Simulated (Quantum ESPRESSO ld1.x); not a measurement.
Cm LX, 37 electrons, occupied as [Kr] 4d1. Calculated with ld1.x of Quantum ESPRESSO 7.5: Dirac Kohn-Sham, exchange-only B88, spin-unpolarised, spherical densities, point nucleus; open shells are shared between the two j in proportion to 2j + 1.

Radial electron density D(r) = 4 pi r^2 rho(r):

r (bohr),D(r) (e/bohr)
0.0008381,23.75
0.001065,31.99
0.001354,42.58
0.001708,55.34
0.002171,71.22
0.00276,89.47
0.003481,108.4
0.004426,127.3
0.005626,142.9
0.007152,151.8
0.00902,152.2
0.01147,144.9
0.01458,135.8
0.01838,134.3
0.02337,147.4
0.02971,170.8
0.03746,185.4
0.04763,174.8
0.06055,148.5
0.07636,142.3
0.09707,163.6
0.1234,163.8
0.1556,115.1
0.1978,65.88
0.2515,53.86
0.3172,41.11
0.4032,15.85
0.5126,2.485
0.6464,0.1494
0.8217,0.002262

D(r) has 3 maxima, at r = 0.00813, 0.0387, 0.110 bohr, and minima at 0.0170, 0.0711 bohr, inside which lie 2.10, 10.83 electrons.

Run time: the calculation behind this took 0.77 s on one thread (processor not recorded).
